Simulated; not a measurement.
Start from `C=[CH][SnH2][CH3]` and change one atom or group to get `C=[CH][SnH2][CH]=C`.

PBE0-D4/def2-TZVP geometries, multiplicity 1. Each molecule was computed in one conformer, which needn't be the lowest.

Elements past krypton have def2 core potentials.

```csv
property,`C=[CH][SnH2][CH3]`
LUMO energy (PBE0/def2-TZVPP) / eV,-0.21
size of the dipole moment (ωB97M-V/def2-TZVPP) / D,0.67
size of the dipole moment (PBE/def2-TZVPP) / D,0.72
HOMO energy (B3LYP/def2-TZVPP) / eV,-7.58
LUMO energy (PBE/def2-TZVPP) / eV,-1.22
LUMO energy (B3LYP/def2-TZVPP) / eV,-0.44
```

(1) Give the same properties after the change, and the shifts. (Best estimate.)

Answers

(1) The calculation gave: 
| property | `C=[CH][SnH2][CH]=C` | shift |
| --- | --- | --- |
| LUMO energy (PBE0/def2-TZVPP) / eV | -0.36 | -0.15 |
| size of the dipole moment (ωB97M-V/def2-TZVPP) / D | 0.63 | -0.04 |
| size of the dipole moment (PBE/def2-TZVPP) / D | 0.68 | -0.04 |
| HOMO energy (B3LYP/def2-TZVPP) / eV | -7.56 | 0.02 |
| LUMO energy (PBE/def2-TZVPP) / eV | -1.36 | -0.14 |
| LUMO energy (B3LYP/def2-TZVPP) / eV | -0.59 | -0.15 |

Dipoles are sizes alone; their direction can turn.

B3LYP here is the variant with VWN-RPA as its local correlation; programs differ in this.

Positive LUMOs are unbound, so they and the gaps depend on the basis.

Wall-clock times of runs on species here (12 to 13 atoms): PBE0-D4/def2-TZVPP single point (2 runs), 2 to 4.6 s each; B97M-V/def2-TZVPP single point, 4.5 s; PBE0-D4/def2-TZVP relaxation (2 runs), 16 s to 2.2 min each; PBE0-D4/def2-TZVP vibrational analysis, 1.9 min. They ran on 4 threads of Arm Neoverse V1 or Intel Xeon Platinum 8581C. The hosts were shared, so the times are rough. The program was a development build.
